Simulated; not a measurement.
The numbers below are computed, except where a source is named.
Q: Species: Ac. Configuration: [Rn] 7s2 7f1 (not the ground configuration). Level of theory: Dirac Kohn-Sham, PBE, spin-unpolarised, spherical densities, finite nucleus; open shells fill j = l - 1/2 first; Fermi nuclear charge, rms radius 5.6697 fm (a radial shooting solver on a logarithmic mesh with Libxc functionals).

Spin-orbit splittings of the eigenvalues, e(l+1/2) - e(l-1/2), with zeta = 2 splitting/(2l+1) and mean radii in bohr:

| shell | occ. | splitting (eV) | zeta (eV) | <r> j=l-1/2 | <r> j=l+1/2 |
|---|---|---|---|---|---|
| 2p | 6 | 3249 | 2166 | 0.04833 | 0.05815 |
| 3p | 6 | 741.9 | 494.6 | 0.1455 | 0.1632 |
| 3d | 10 | 153.1 | 61.24 | 0.1410 | 0.1463 |
| 4p | 6 | ? | ? | 0.3365 | 0.3724 |
| 4d | 10 | 35.24 | 14.10 | 0.3710 | 0.3819 |
| 4f | 14 | 8.875 | 2.536 | 0.3761 | 0.3817 |
| 5p | 6 | 42.61 | 28.41 | 0.7480 | 0.8280 |
| 5d | 10 | 6.171 | 2.468 | 0.9449 | 0.9744 |
| 6p | 6 | 6.823 | 4.548 | 1.798 | 2.026 |
| 7f | 1 | 0.002465 | 0.0007043 | 27.58 | 27.35 |

Estimate the 4p splitting.

A: 190.0 eV (zeta = 126.7 eV).

The run behind this took 0.37 s of wall time on one thread (processor not recorded).
